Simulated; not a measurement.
Saddle point of CH9NSSi, singlet (CH₇NSi ([CH3][NH][SiH3]) + H₂S → SiH₄S ([SiH3][SH]) + CH₅N ([CH3][NH2]); bonds formed: Si1–S8, N2–H7; bonds broken: Si1–N2, H7–S8), PBE0-D4/def2-TZVP structure:

```xyz
13
angstrom
Si -0.9565 0.1102 1.0779
N -0.2547 0.3701 -0.6087
C 0.2009 -0.8476 -1.2925
H -1.3554 1.3873 1.6920
H -0.1698 -0.8760 1.8358
H -2.2264 -0.5873 0.6774
H 0.6252 0.9817 -0.2429
S 1.6178 1.5444 1.2179
H -0.8781 0.9151 -1.1992
H -0.6103 -1.5701 -1.3906
H 1.0036 -1.2874 -0.6994
H 0.5917 -0.6008 -2.2791
H 2.4119 0.4604 1.2113
```

Energies are electronic, without zero-point energy. Barriers and step energies count from the start structure reached by relaxing down the imaginary mode; all methods use the PBE0-D4 structures, on which another method's saddle can fall below an end. Basis: def2-TZVPP, with def2-QZVPP for the basis limit; cores frozen in the correlated methods. B3LYP uses VWN-RPA correlation. Extrapolation: Hartree–Fock as exp(−7.88 √X), correlation as X^−2.97.

```json
{"method": "SPW92", "barrier (kcal/mol)": "8.00", "step energy (kcal/mol)": "-6.31"}
{"method": "PBE-D4", "barrier (kcal/mol)": "12.87", "step energy (kcal/mol)": "-6.10"}
{"method": "BLYP-D4", "barrier (kcal/mol)": "?", "step energy (kcal/mol)": "-3.64"}
{"method": "r2SCAN-D4", "barrier (kcal/mol)": "14.71", "step energy (kcal/mol)": "-5.34"}
{"method": "B97M-V", "barrier (kcal/mol)": "18.87", "step energy (kcal/mol)": "-5.37"}
{"method": "PBE0-D4", "barrier (kcal/mol)": "?", "step energy (kcal/mol)": "-6.05"}
{"method": "B3LYP-D4", "barrier (kcal/mol)": "17.54", "step energy (kcal/mol)": "-3.70"}
{"method": "r2SCAN0-D4", "barrier (kcal/mol)": "15.79", "step energy (kcal/mol)": "-5.47"}
{"method": "BHLYP-D4", "barrier (kcal/mol)": "19.64", "step energy (kcal/mol)": "-3.81"}
{"method": "CAM-B3LYP-D4", "barrier (kcal/mol)": "18.93", "step energy (kcal/mol)": "-2.86"}
{"method": "wB97X-V", "barrier (kcal/mol)": "18.47", "step energy (kcal/mol)": "-4.72"}
{"method": "wB97M-V", "barrier (kcal/mol)": "17.43", "step energy (kcal/mol)": "-5.26"}
{"method": "B2PLYP", "barrier (kcal/mol)": "18.83", "step energy (kcal/mol)": "-3.20"}
{"method": "PBE-QIDH", "barrier (kcal/mol)": "16.45", "step energy (kcal/mol)": "-5.42"}
{"method": "RPA on PBE", "barrier (kcal/mol)": "?", "step energy (kcal/mol)": "-3.17"}
{"method": "HF", "barrier (kcal/mol)": "27.06", "step energy (kcal/mol)": "-1.42"}
{"method": "MP2", "barrier (kcal/mol)": "17.35", "step energy (kcal/mol)": "-4.27"}
{"method": "CCSD", "barrier (kcal/mol)": "20.53", "step energy (kcal/mol)": "-3.47"}
{"method": "CCSD(T)", "barrier (kcal/mol)": "18.88", "step energy (kcal/mol)": "-3.95"}
```

(1) Fill in the withheld barriers. (To be estimated.)

No T1 diagnostic of these runs exceeds 0.011.

Answers

(1) By the calculation: PBE0-D4 14.66; BLYP-D4 16.23; RPA on PBE 20.20 kcal/mol. Each is the energy of the saddle less that of the start structure, by the same method.

For comparison, the barrier by CCSD(T) at an estimated basis limit (MP2 extrapolated from triple and quadruple zeta, plus CCSD(T) − MP2 in triple zeta) is 17.35 kcal/mol.

Labels in which every atom is bracketed show which atoms are joined, not bond orders.

For scale, one of the runs: CCSD(T)/def2-TZVPP, 272 basis functions, launched by `dft run in.yaml --threads 8 --pin off --events-out ev --progress --plain --max-ram 19148MiB`. The run took 22 s on 8 CPU threads of an Intel Xeon 6975P-C (shared host), with 7.5 GiB of host memory at its peak.
